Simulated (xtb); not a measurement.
xtb input (GFN-FF):

```bash
xtb mol.xyz --gfnff --opt tight --chrg 0 --uhf 5
```
mol.xyz:
```
3

Mn     0.00000000     0.00000000     0.00000000
F     -0.00000000    -0.00000000    -1.79756774
F      0.00000000     0.00000000     1.79756774
```

Output:

```
           -------------------------------------------------
          |                Calculation Setup                |
           -------------------------------------------------

          ==================== Thresholds ====================
          CN  :   150.00000
          rep :   500.00000
          disp:  2500.00000
          HB1 :   250.00000
          HB2 :   450.00000

          Pauling EN used:
          Z : 9  EN :  3.98
          Z :25  EN :  1.55
          electric field strengths (au): 0.000

           -------------------------------------------------
          |           Force Field Initialization            |
           -------------------------------------------------

          distances ...
          ----------------------------------------
          generating topology and atomic info file ...
          pair mat ...
          computing topology distances matrix with Floyd-Warshall algo ...
          making topology EEQ charges ...
          #fragments for EEQ constrain: 1
          ----------------------------------------
          generating topology and atomic info file ...
          pair mat ...
          computing topology distances matrix with Floyd-Warshall algo ...
          making topology EEQ charges ...
          #fragments for EEQ constrain: 1
          rings ...
          # BATM   0
          # H in HB   0
          doing iterative Hueckel for 2 subsystem(s) ...

  atom   neighbors  erfCN metchar sp-hybrid imet pi  qest     coordinates
    1  Mn      2    1.90   0.04         2    2    0   0.417    0.000000    0.000000    0.000000
    2  F       1    0.97   0.00         0    0    0  -0.208   -0.000000   -0.000000   -3.396911
    3  F       1    0.97   0.00         0    0    0  -0.208    0.000000    0.000000    3.396911

          #atoms :   3
          #bonds :   2
          #angl  :   1
          #tors  :   0
          #nmol  :   1
          #optfrag :   1
           -------------------------------------------------
          |                   G F N - F F                   |
          |          A general generic force-field          |
          |                  Version 1.0.3                  |
           -------------------------------------------------
          Number of HB bonds (bound hydrogen)     0
          Number of HB bonds (unbound hydrogen)   0
          Number of XB bonds                      0

 E+G (total)                   0 d,  0 h,  0 min,  0.000 sec
 distance/D3 list               ...        0 min,  0.000 sec (  1.836%)
 non bonded repulsion           ...        0 min,  0.000 sec ( 16.012%)
 dCN                            ...        0 min,  0.000 sec (  2.365%)
 EEQ energy and q               ...        0 min,  0.000 sec ( 14.230%)
 D3                             ...        0 min,  0.000 sec ( 11.241%)
 EEQ gradient                   ...        0 min,  0.000 sec (  5.157%)
 bonds                          ...        0 min,  0.000 sec (  7.149%)
 bend and torsion               ...        0 min,  0.000 sec (  4.235%)
 bonded ATM                     ...        0 min,  0.000 sec (  1.294%)
 HB/XB (incl list setup)        ...        0 min,  0.000 sec ( 12.569%)

         :::::::::::::::::::::::::::::::::::::::::::::::::::::
         ::                     SUMMARY                     ::
         :::::::::::::::::::::::::::::::::::::::::::::::::::::
         :: total energy              -0.409876786927 Eh    ::
         :: gradient norm              0.033195053388 Eh/a0 ::
         ::.................................................::
         :: bond energy               -0.326963002319 Eh    ::
         :: angle energy               0.000000000000 Eh    ::
         :: torsion energy             0.000000000000 Eh    ::
         :: repulsion energy           0.000583327970 Eh    ::
         :: electrostat energy        -0.083042158214 Eh    ::
         :: dispersion energy         -0.000454954364 Eh    ::
         :: HB energy                  0.000000000000 Eh    ::
         :: XB energy                  0.000000000000 Eh    ::
         :: bonded atm energy          0.000000000000 Eh    ::
         :: external energy            0.000000000000 Eh    ::
         :: add. restraining           0.000000000000 Eh    ::
         :: total charge               0.000000000000 e     ::
         :::::::::::::::::::::::::::::::::::::::::::::::::::::

      -----------------------------------------------------------
     |                   =====================                   |
     |                        A N C O P T                        |
     |                   =====================                   |
     |               Approximate Normal Coordinate               |
     |                Rational Function Optimizer                |
      -----------------------------------------------------------
      -----------------------------------------------------------
     |                   =====================                   |
     |                        A N C O P T                        |
     |                   =====================                   |
     |               Approximate Normal Coordinate               |
     |                Rational Function Optimizer                |
      -----------------------------------------------------------

          ...................................................
          :                      SETUP                      :
          :.................................................:
          :   optimization level             tight          :
          :   max. optcycles                   200          :
          :   ANC micro-cycles                  20          :
          :   degrees of freedom                 4          :
          :.................................................:
          :   RF solver                   davidson          :
          :   write xtbopt.log                true          :
          :   linear (good luck)              true          :
          :   energy convergence         0.1000000E-05 Eh   :
          :   grad. convergence          0.8000000E-03 Eh/α :
          :   maxmium RF displ.          1.0000000          :
          :   Hlow (freq-cutoff)         0.1000000E-01      :
          :   Hmax (freq-cutoff)         5.0000000          :
          :   S6 in model hess.         20.0000000          :
          ...................................................

generating ANC from exact Hessian ...
Using GFN-FF Lindh-Hessian
 Shifting diagonal of input Hessian by    0.0000000000000000
 Lowest  eigenvalues of input Hessian
    0.000000    0.000000    0.000000    0.000000    0.000000    0.158914
    0.158914    0.452578    1.357353
 Highest eigenvalues
    0.000000    0.000000    0.158914    0.158914    0.452578    1.357353

........................................................................
.............................. CYCLE    1 ..............................
........................................................................
     iter. time                 ...        0 min,  0.000 sec
 * total energy  :    -0.4098768 Eh     change        0.0000000E+00 Eh
   gradient norm :     0.0331951 Eh/α   predicted     0.0000000E+00 (   0.00%)
   displ. norm   :     0.0729562 α      lambda       -0.2421786E-02
   maximum displ.:     0.0729562 α      in ANC's #3, #1, #2, ...

........................................................................
.............................. CYCLE    2 ..............................
........................................................................
     iter. time                 ...        0 min,  0.000 sec
 * total energy  :    -0.4120362 Eh     change       -0.2159444E-02 Eh
   gradient norm :     0.0259820 Eh/α   predicted    -0.1217338E-02 ( -43.63%)
   displ. norm   :     0.2467878 α      lambda       -0.6412030E-02
   maximum displ.:     0.2467878 α      in ANC's #3, #1, #2, ...

........................................................................
.............................. CYCLE    3 ..............................
........................................................................
     iter. time                 ...        0 min,  0.000 sec
 * total energy  :    -0.4153327 Eh     change       -0.3296506E-02 Eh
   gradient norm :     0.0003625 Eh/α   predicted    -0.3401277E-02 (   3.18%)
   displ. norm   :     0.0052372 α      lambda       -0.1264550E-05
   maximum displ.:     0.0052372 α      in ANC's #3, #4, #1, ...

........................................................................
.............................. CYCLE    4 ..............................
........................................................................
     iter. time                 ...        0 min,  0.000 sec
 * total energy  :    -0.4153331 Eh     change       -0.4036399E-06 Eh
   gradient norm :     0.0002086 Eh/α   predicted    -0.6327693E-06 (  56.77%)
   displ. norm   :     0.0019128 α      lambda       -0.2640856E-06
   maximum displ.:     0.0019128 α      in ANC's #3, #4, #1, ...

   *** GEOMETRY OPTIMIZATION CONVERGED AFTER 4 ITERATIONS ***

------------------------------------------------------------------------
 total energy gain   :        -0.0054564 Eh       -3.4239 kcal/mol
 total RMSD          :         0.1876280 a0        0.0993 Å
 total power (kW/mol):        -3.5814135 (step)********** (real)
------------------------------------------------------------------------

 ANCopt (total)                0 d,  0 h,  0 min,  0.001 sec
 optimizer setup                ...        0 min,  0.000 sec ( 10.928%)
 model hessian                  ...        0 min,  0.000 sec (  2.776%)
 ANC generation                 ...        0 min,  0.000 sec ( 12.413%)
 coordinate transformation      ...        0 min,  0.000 sec (  2.922%)
 single point calculation       ...        0 min,  0.000 sec ( 16.010%)
 optimization log               ...        0 min,  0.000 sec ( 14.364%)
 hessian update                 ...        0 min,  0.000 sec (  1.793%)
 rational function              ...        0 min,  0.000 sec ( 17.198%)

================
 final structure:
================
3
 xtb: 6.7.1 (edcfbbe)
Mn           0.00000000000000        0.00000000000000        0.00000000015090
F           -0.00000000000000       -0.00000000000000       -1.67596470125905
F           -0.00000000000000       -0.00000000000000        1.67596470110815

 Bond Distances (Angstroems)
 ---------------------------
Mn1-F2=1.6760        Mn1-F3=1.6760        F2-Mn1=1.6760        F3-Mn1=1.6760
 Mn F  Rav=1.6760 sigma=0.0000  Rmin=1.6760  Rmax=1.6760     2

 selected bond angles (degree)
 --------------------
F3-Mn1-F2=180.00

 selected dihedral angles (degree)
 ---------------------------------

           -------------------------------------------------
          |                Final Singlepoint                |
           -------------------------------------------------
         :::::::::::::::::::::::::::::::::::::::::::::::::::::
         ::                     SUMMARY                     ::
         :::::::::::::::::::::::::::::::::::::::::::::::::::::
         :: total energy              -0.415333140438 Eh    ::
         :: gradient norm              0.000208558132 Eh/a0 ::
         ::.................................................::
         :: bond energy               -0.328337599056 Eh    ::
         :: angle energy               0.000000000000 Eh    ::
         :: torsion energy             0.000000000000 Eh    ::
         :: repulsion energy           0.001946518031 Eh    ::
         :: electrostat energy        -0.088476858596 Eh    ::
         :: dispersion energy         -0.000465200816 Eh    ::
         :: HB energy                  0.000000000000 Eh    ::
         :: XB energy                  0.000000000000 Eh    ::
         :: bonded atm energy          0.000000000000 Eh    ::
         :: external energy            0.000000000000 Eh    ::
         :: add. restraining           0.000000000000 Eh    ::
         :: total charge               0.000000000000 e     ::
         :::::::::::::::::::::::::::::::::::::::::::::::::::::

           -------------------------------------------------
          |                Property Printout                |
           -------------------------------------------------

molecular dipole:
                 x           y           z       tot (Debye)
 q only:        0.000       0.000      -0.000       0.000
           -------------------------------------------------
          |                Geometry Summary                 |
           -------------------------------------------------

      molecular mass/u    :       92.9348502
   center of mass at/Å    :        0.0000000      -0.0000000       0.0000000
  moments of inertia/u·Å² :        0.8258744E-33   0.1067276E+03   0.1067276E+03
rotational constants/cm⁻¹ :        0.2041186E+35   0.1579500E+00   0.1579500E+00

 * 2 selected distances

     #   Z          #   Z                                           value/Å
     1  25 Mn       2   9 F                                       1.6759649 (max)
     1  25 Mn       3   9 F                                       1.6759649 (min)

 * 1 distinct bonds (by element types)

   Z      Z             #   av. dist./Å        max./Å        min./Å
   9 F   25 Mn          2     1.6759649     1.6759649     1.6759649

optimized geometry written to: xtbopt.xyz

           -------------------------------------------------
          | TOTAL ENERGY               -0.415333140438 Eh   |
          | GRADIENT NORM               0.000208558132 Eh/α |
           -------------------------------------------------
########################################################################
[WARNING] Runtime exception occurred
-1- gfnff_setup: Could not read topology file.
########################################################################

------------------------------------------------------------------------
------------------------------------------------------------------------
 total:
 SCF:
 ANC optimizer:
Note: The following floating-point exceptions are signalling: IEEE_UNDERFLOW_FLAG IEEE_DENORMAL
normal termination of xtb
```
